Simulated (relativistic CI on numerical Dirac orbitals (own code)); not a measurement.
**Inner-shell lines of Fl⁸⁵⁺**

Calculated at this level of theory: Dirac-Coulomb-Breit CI, orbitals from a KLI potential per configuration, model QED (radiative potential, 1s self-energy scaled to tabulated hydrogen-like ionisation energies up to Z = 110 and extrapolated), valence Slater integrals scaled by 0.9 (own radial code, finite nucleus).

Configuration list (outside the closed core 2s2 2p6 3s2 3p6 3d10): 1s²4s, 1s4s4p, 1s4s5p, 1s4p5p, 1s²4p, 1s4p². Levels of other configurations are missing.

The table holds the strongest lines. The upper levels have an inner-shell vacancy. Auger decay, open to those above the ionisation limit, is not computed, and radiative decays to configurations outside the model are missing too. Absolute energies can be off by a few tenths of a per cent, and at this charge the scaling can make term splittings too narrow, so close lines can change order. LS names give the leading component, which can be well under half, for lower levels too. Brackets number the levels in order of energy.

| E (eV) | Upper | Lower | A (s⁻¹) | gA (s⁻¹) |
| --- | --- | --- | --- | --- |
| 198533.4 | 1s4s4p ⁴P°3/2 [5] | 1s²4s ²S1/2 [1] | 3.40e+15 | 1.36e+16 |
| 198536.5 | 1s4p² ⁴P1/2 [7] | 1s²4p ²P°1/2 [2] | 5.18e+15 | 1.04e+16 |
| 198559.1 | 1s4p² ⁴P3/2 [12] | 1s²4p ²P°3/2 [3] | 3.21e+15 | 1.28e+16 |
| 198560.9 | 1s4p² ²D5/2 [13] | 1s²4p ²P°3/2 [3] | 3.43e+15 | 2.06e+16 |
| 199649.8 | 1s4p² ⁴P3/2 [12] | 1s²4p ²P°1/2 [2] | 3.12e+15 | 1.25e+16 |
| 199651.9 | 1s4p² ²P1/2 [14] | 1s²4p ²P°1/2 [2] | 9.08e+15 | 1.82e+16 |
| 199668.0 | 1s4s4p ²P°3/2 [9] | 1s²4s ²S1/2 [1] | 8.22e+15 | 3.29e+16 |
| 199674.3 | 1s4p² ²D3/2 [15] | 1s²4p ²P°1/2 [2] | 5.96e+15 | 2.38e+16 |
| 199684.4 | 1s4s4p ²P°1/2 [10] | 1s²4s ²S1/2 [1] | 8.96e+15 | 1.79e+16 |
| 199689.3 | 1s4p² ⁴P5/2 [16] | 1s²4p ²P°3/2 [3] | 2.30e+15 | 1.38e+16 |
| 199698.1 | 1s4p² ²P3/2 [17] | 1s²4p ²P°3/2 [3] | 1.36e+16 | 5.44e+16 |
| 199709.0 | 1s4p² ²S1/2 [18] | 1s²4p ²P°3/2 [3] | 6.81e+15 | 1.36e+16 |
| 201971.2 | 1s4p5p ²D5/2 [33] | 1s²4p ²P°3/2 [3] | 1.56e+15 | 9.33e+15 |
| 202464.1 | 1s4p5p ²D3/2 [30] | 1s²4p ²P°1/2 [2] | 2.33e+15 | 9.33e+15 |
| 202465.2 | 1s4p5p ²P1/2 [31] | 1s²4p ²P°1/2 [2] | 4.50e+15 | 9.00e+15 |
| 202483.1 | 1s4s5p ²P°3/2 [26] | 1s²4s ²S1/2 [1] | 2.87e+15 | 1.15e+16 |
| 202485.0 | 1s4p5p ²D3/2 [32] | 1s²4p ²P°1/2 [2] | 2.18e+15 | 8.71e+15 |
| 202486.1 | 1s4s5p ²P°1/2 [27] | 1s²4s ²S1/2 [1] | 4.49e+15 | 8.98e+15 |
| 202510.0 | 1s4p5p ²D5/2 [40] | 1s²4p ²P°3/2 [3] | 3.71e+15 | 2.22e+16 |
| 202518.0 | 1s4p5p ²P3/2 [42] | 1s²4p ²P°3/2 [3] | 2.92e+15 | 1.17e+16 |

The calculation behind this took 0.41 s on one thread (processor not recorded).
